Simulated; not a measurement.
Reactions of `CB(C)N`.

Gas-phase electronic energies from the program, PBE0-D4/def2-TZVP geometries. CCSD(T)/CBS adds triple-zeta CCSD(T) − MP2 to the extrapolated MP2 energy (def2 sets, frozen cores). This one scheme is used for every species. Functionals use def2-TZVPP. No spin–orbit coupling; open shells (•) take unrestricted orbitals. For Ga, Se outer-core shells are correlated without core-valence functions, which leaves a few kJ/mol of doubt a bond. Scalar relativity is left out up to krypton. Each species was taken in one conformer, which may not be the lowest.

```json
{"reaction": "`CB(C)N` + `C[CH](F)[AlH2]` → `CC[CH](F)[AlH2]` + `CBN`", "CCSD(T)/CBS(def2) (kJ/mol)": "41"}
{"reaction": "`CB(C)N` + H₂Se → `CB(C)[SeH]` + NH₃", "CCSD(T)/CBS(def2) (kJ/mol)": "42"}
{"reaction": "`CB(C)N` + `O=CO` → `CB(C)OC=O` + NH₃", "CCSD(T)/CBS(def2) (kJ/mol)": "?"}
{"reaction": "`CB(C)N` + `F[C](F)F`• → `[CH2]B(C)N`• + `FC(F)F`", "CCSD(T)/CBS(def2) (kJ/mol)": "?"}
{"reaction": "`CB(C)N` + `O[SiH3]` → `CB(N)O[SiH3]` + CH₄", "CCSD(T)/CBS(def2) (kJ/mol)": "-124"}
{"reaction": "`CB(C)N` + `[NH2][Ga]([NH2])[OH]` → `C[O][Ga]([NH2])[NH2]` + `CBN`", "CCSD(T)/CBS(def2) (kJ/mol)": "105"}
{"reaction": "`CB(C)N` + `C=C=N` → `C=C=NB(C)C` + NH₃", "CCSD(T)/CBS(def2) (kJ/mol)": "15"}
{"reaction": "`CB(C)N` + `[GaH3]` → `C[B](N)[GaH2]` + CH₄", "CCSD(T)/CBS(def2) (kJ/mol)": "10"}
{"reaction": "`CB(C)N` + `N[Si](O)(F)Cl` → `CO[Si](N)(F)Cl` + `CBN`", "CCSD(T)/CBS(def2) (kJ/mol)": "?"}
{"reaction": "`CB(C)N` + CH₃NH₂ → `CNB(C)N` + CH₄", "CCSD(T)/CBS(def2) (kJ/mol)": "-94"}
```

(1) Fill in the missing values. (Estimate.)

Largest T1 diagnostic: 0.016, for `O=CO`.

## Answers

(1) Computed: `CB(C)N` + `O=CO` → `CB(C)OC=O` + NH₃: +20.5 kJ/mol; `CB(C)N` + `F[C](F)F`• → `[CH2]B(C)N`• + `FC(F)F`: -40.3 kJ/mol; `CB(C)N` + `N[Si](O)(F)Cl` → `CO[Si](N)(F)Cl` + `CBN`: +97.8 kJ/mol.

Wall-clock times of runs on species here (3 to 14 atoms): PBE0-D4/def2-TZVPP single point (25 runs), 0.25 to 12 s each; PBE0-D4/def2-TZVP relaxation (25 runs), 0.85 s to 9 min each; PBE0-D4/def2-TZVP vibrational analysis (22 runs), 1.7 s to 8.5 min each; CCSD(T)/def2-TZVPP single point (25 runs), 0.55 s to 19 min each. They ran on 2 to 4 threads of various AMD EPYC, Arm Neoverse and Intel Xeon processors (where recorded). Some hosts were shared with other jobs. The program was a development build.
